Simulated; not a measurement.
The numbers below are computed, except where a source is named.
Kinetic energies: the exact non-interacting value of the Kohn-Sham orbitals and orbital-free approximations, in hartree. Species: Zn2+ [Ar] 3d10; Re [Xe] 4f14 5d5 6s2; Sr+ [Kr] 5s1; No2+ [Rn] 5f14. Level of theory: non-relativistic Kohn-Sham, PBE, spin-polarised, spherical densities, point nucleus (a radial shooting solver on a logarithmic mesh with Libxc functionals). Every spin shell is full or empty, so the densities are truly spherical. Functionals are evaluated on that one density, not self-consistently.

functional         Zn2+       Re      Sr+     No2+
exact           1776.95  15784.2  3131.10  32788.0
Thomas-Fermi     1664.0    15035   2950.8    31393
von Weizsacker   877.53   5714.9   1425.6    10692
TF + vW          2541.6    20750   4376.3    42084
TF + vW/9        1761.5    15670   3109.2    32581
TF + vW/5        1839.5    16178   3235.9    33531
LC94             1775.0    15782   3133.0    32801
APBEK            1776.6    15787   3135.2    32806
revAPBEK         1780.9    15809   3141.7    32846
Perdew 92        1761.7    15671   3109.5    32583
Thakkar          1767.1    15659   3116.1    32514
Pearson          1753.9    15644   3099.1    32539
LKT              2192.4    18355   3799.4    37553
PG1              2106.1    17788   3658.6    36494
DePristo-Kress   1773.5    15749   3129.2    32724

Timing: 4 timed runs behind this took 0.17 to 0.37 s of wall time each, on one thread (processor not recorded).
